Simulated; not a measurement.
Q: Predict a relaxed structure of BeMe(CF3) (C₂H₃BeF₃), charge 0, singlet, at PBE0-D4/def2-SVP.

A: 
```xyz
9

Be   -0.062   -0.032    0.002
C    -1.431   -0.965   -0.146
H    -2.351   -0.390    0.059
H    -1.427   -1.822    0.551
H    -1.536   -1.383   -1.163
C     1.378    0.934    0.144
F     1.416    1.947   -0.749
F     2.501    0.210   -0.061
F     1.514    1.502    1.362
```
 This is one stationary point.

The PBE0-D4/def2-SVP relaxation behind this (9 atoms in its input) took 4.2 s of wall time on 4 threads of Arm Neoverse V2. The host was shared, and the program was a development build.
